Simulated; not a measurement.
Results of a calculation; reference values are marked as such.
Species: the protactinium ion Pa35+. Configuration: [Kr] 4d10 4f10.

Level of theory: non-relativistic Kohn-Sham, LDA (Slater exchange, Perdew-Wang correlation), spin-unpolarised, spherical densities, point nucleus; relativity is left out, which matters for an element this heavy (a radial shooting solver on a logarithmic mesh with Libxc functionals).

Energy parts (eV):
part                       energy
total                  -663299.21
kinetic                 663156.03
electron-nucleus      -1505459.00
Hartree                 189068.71
exchange-correlation    -10064.95

Orbitals (lengths in bohr, moments of r in powers of bohr; <r^-3> diverges for s and p1/2; r(90%) holds 90 % of the orbital's charge):
| orbital | occ. | eigenvalue (eV) | r(90%) | <r^-3> | <r^2> |
|---|---|---|---|---|---|
| 1s | 2 | -99325.04 | 0.0295 | - | 0.0003692 |
| 2s | 2 | -18156.96 | 0.107 | - | 0.005672 |
| 2p | 6 | -17604.08 | 0.0946 | 27190 | 0.004164 |
| 3s | 2 | -5412.215 | 0.251 | - | 0.03403 |
| 3p | 6 | -5143.201 | 0.243 | 6180 | 0.03103 |
| 3d | 10 | -4640.389 | 0.219 | 1123 | 0.02347 |
| 4s | 2 | -2136.527 | 0.510 | - | 0.1453 |
| 4p | 6 | -2012.243 | 0.512 | 1714 | 0.1446 |
| 4d | 10 | -1781.979 | 0.512 | 291.3 | 0.1400 |
| 4f | 10 | -1469.547 | 0.496 | 77.52 | 0.1230 |

The highest occupied level is 4f at -1469.5 eV. Virial ratio -V/T = 2.00022.

Cost: the run behind this took 0.08 s on one thread (processor not recorded).
